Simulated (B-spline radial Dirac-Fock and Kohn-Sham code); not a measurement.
## Magnetic form factor of the 4f shell of Am⁴⁸⁺

System: Am⁴⁸⁺, [Kr] 4d10 4f1.

Calculated with a radial atomic solver, using Dirac-Fock orbitals of the configuration average with a finite nucleus. ⟨j_K⟩ is the integral of the 4f radial density with the spherical Bessel function j_K(4πsr), s = sin θ/λ.

Hund's rules give S = 1/2, L = 3, J = 5/2 for 4f1, so g = 0.857, and the dipole approximation is F = ⟨j0⟩ + C₂⟨j2⟩ with C₂ = (2 − g)/g = 1.333.

| s (Å⁻¹) | ⟨j0⟩ | ⟨j2⟩ | ⟨j4⟩ | ⟨j6⟩ | F (dipole) |
| --- | --- | --- | --- | --- | --- |
| 0 | 1.0000 | 0.0000 | 0.0000 | 0.0000 | 1.0000 |
| 0.05 | 0.9983 | 0.0007 | 0.0000 | 0.0000 | 0.9992 |
| 0.1 | 0.9933 | 0.0027 | 0.0000 | 0.0000 | 0.9969 |
| 0.15 | 0.9851 | 0.0059 | 0.0000 | 0.0000 | 0.9930 |
| 0.2 | 0.9736 | 0.0105 | 0.0000 | 0.0000 | 0.9876 |
| 0.25 | 0.9591 | 0.0162 | 0.0001 | 0.0000 | 0.9807 |
| 0.3 | 0.9416 | 0.0231 | 0.0002 | 0.0000 | 0.9724 |
| 0.35 | 0.9213 | 0.0310 | 0.0004 | 0.0000 | 0.9626 |
| 0.4 | 0.8984 | 0.0398 | 0.0006 | 0.0000 | 0.9514 |
| 0.45 | 0.8730 | 0.0494 | 0.0010 | 0.0000 | 0.9389 |
| 0.5 | 0.8455 | 0.0597 | 0.0015 | 0.0000 | 0.9252 |
| 0.6 | 0.7848 | 0.0819 | 0.0030 | 0.0001 | 0.8941 |
| 0.7 | 0.7183 | 0.1053 | 0.0052 | 0.0002 | 0.8587 |
| 0.8 | 0.6479 | 0.1289 | 0.0084 | 0.0003 | 0.8198 |
| 0.9 | 0.5757 | 0.1516 | 0.0126 | 0.0006 | 0.7778 |
| 1 | 0.5034 | 0.1726 | 0.0178 | 0.0011 | 0.7336 |
| 1.1 | 0.4329 | 0.1911 | 0.0241 | 0.0018 | 0.6877 |
| 1.2 | 0.3655 | 0.2066 | 0.0313 | 0.0029 | 0.6409 |
| 1.4 | 0.2442 | 0.2272 | 0.0477 | 0.0059 | 0.5471 |
| 1.6 | 0.1452 | 0.2334 | 0.0656 | 0.0106 | 0.4565 |

Radial moments of the shell: ⟨r²⟩ = 0.09058, ⟨r⁴⟩ = 0.01286, ⟨r⁶⟩ = 0.002642 in powers of bohr.
